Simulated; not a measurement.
Calculated with an electronic-structure code (gas phase, PBE0-D4/def2-TZVP geometries, no zero-point term in ΔE). CBS: MP2 limit from def2 TZ/QZ plus the TZ coupled-cluster correction, frozen cores. This one scheme is used for every species. DFT in def2-TZVPP. def2 core potentials past Kr. For Sn outer-core shells are correlated without core-valence functions, which leaves a few kJ/mol of doubt a bond. Each species was taken in one conformer, which may not be the lowest.

Consider the hydrogenolysis of the Sn–N bond: `O=C=[N][SnH2][Cl]` + H₂ → `[Cl][SnH3]` + `N=C=O`.

`O=C=[N][SnH2][Cl]`:

```xyz
7

O     1.140   -2.773   -0.090
C     0.563   -1.800   -0.368
N    -0.056   -0.830   -0.720
Sn   -0.444    1.009   -0.014
Cl    0.673    1.191    2.010
H     0.234    2.114   -1.103
H    -2.110    1.088    0.284
```

H₂:

```xyz
2

H     0.103    0.181   -0.310
H    -0.103   -0.181    0.310
```

`[Cl][SnH3]`:

Z-matrix (Å, degrees):
```
Sn
Cl 1 2.334
H 1 1.700 2 106.1
H 1 1.700 2 106.1 3 -120.0
H 1 1.700 2 106.1 3 120.0
```

`N=C=O`:

```xyz
4

N    -0.184   -0.694    0.266
C     0.232    0.425    0.083
O     0.690    1.491    0.034
H    -0.738   -1.222   -0.383
```

```csv
species,PBE-D4 energy (Eh)
`O=C=[N][SnH2][Cl]`,-843.55864
H₂,-1.16621
`[Cl][SnH3]`,-676.13823
`N=C=O`,-168.57839
```

Q: Work out ΔE.

A: ΔE = (-676.13823) + (-168.57839) − (-843.55864) − (-1.16621) = 0.00823 Eh = +21.6 kJ/mol. CCSD(T)/CBS gives +34.6 kJ/mol.

Largest T1 diagnostic among the species: 0.018.

At CCSD(T), def2-SVP lies −12.4 kJ/mol from the extrapolated value and def2-TZVPP −4.4 kJ/mol. In def2-TZVPP, CCSD(T) changes the Hartree–Fock value by +8.1 kJ/mol (the triples alone add +3.7 kJ/mol) and MP2 changes it by +17.7 kJ/mol. Leaving LDA and LC-ωPBE aside and taking each functional with its dispersion term where it has one, the values, not all of them listed here, spread over 9.3 kJ/mol, from B97M-V to BLYP-D4. LDA lies −5.9 kJ/mol from PBE without D4.

Wall times of runs on species here (2 to 7 atoms): CCSD(T)/def2-SVP single point (4 runs), 0.1 to 1.8 s each; BLYP-D4/def2-TZVPP single point (4 runs), 0.1 to 0.95 s each; PBE0-D4/def2-TZVPP single point (4 runs), 0.05 to 1.1 s each; B97M-V/def2-TZVPP single point (4 runs), 0.15 to 3.7 s each; PBE0-D4/def2-TZVP relaxation (4 runs), 0.15 to 13 s each; PBE0-D4/def2-TZVP vibrational analysis (4 runs), 0.15 to 39 s each. They ran on 2 to 4 threads (processor not recorded). The program was a development build.
